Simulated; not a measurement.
`N[BH][GeH3]` + `O=C[SeH]` → `O=C[Se][GeH3]` + `BN`  (cleavage of the Ge–B bond)

Gas-phase electronic energies from the program, PBE0-D4/def2-TZVP geometries. CCSD(T)/CBS adds triple-zeta CCSD(T) − MP2 to the extrapolated MP2 energy (def2 sets, frozen cores). This one scheme is used for every species. Functionals use def2-TZVPP. For Ge, Se outer-core shells are correlated without core-valence functions, which leaves a few kJ/mol of doubt a bond. Scalar relativity is left out up to krypton. Each species was taken in one conformer, which may not be the lowest.

CCSD(T)/CBS gives -17.0 kcal/mol.

Problem. Another level gave -16.5 kcal/mol. Which?
A. B2PLYP/def2-TZVPP
B. HF/def2-TZVPP
C. r2SCAN/def2-TZVPP
D. PBE-D4/def2-TZVPP

Solution. C. r2SCAN -16.5, PBE-D4 -15.5, HF/def2-TZVPP -19.3, B2PLYP -17.5 kcal/mol.

Largest T1 diagnostic among the species: 0.015.

From PBE to PBE0 (25 % exact exchange), in def2-TZVPP and without D4, ΔE moves by −1.0 kcal/mol. The D4 term adds −1.0 kcal/mol with B3LYP and −0.5 kcal/mol with PBE0; it sums over pairs of atoms, weighted by their polarisabilities, and B3LYP, whose exchange is more repulsive, gets the larger term.

B3LYP here is the variant with VWN-RPA as its local correlation; programs differ in this.

CCSD(T)/CBS has its own doubt, a few kJ/mol and more with outer-core shells, so smaller differences from it don't rank the levels.

Wall times of runs on species here (5 to 9 atoms): PBE-D4/def2-TZVPP single point (4 runs), 0.7 to 2.8 s each on 2 to 4 threads; PBE0-D4/def2-TZVP vibrational analysis (3 runs), 9 to 69 s each on 2 threads. They ran on various AMD EPYC and Arm Neoverse processors (where recorded). Some hosts were shared with other jobs. The program was a development build.
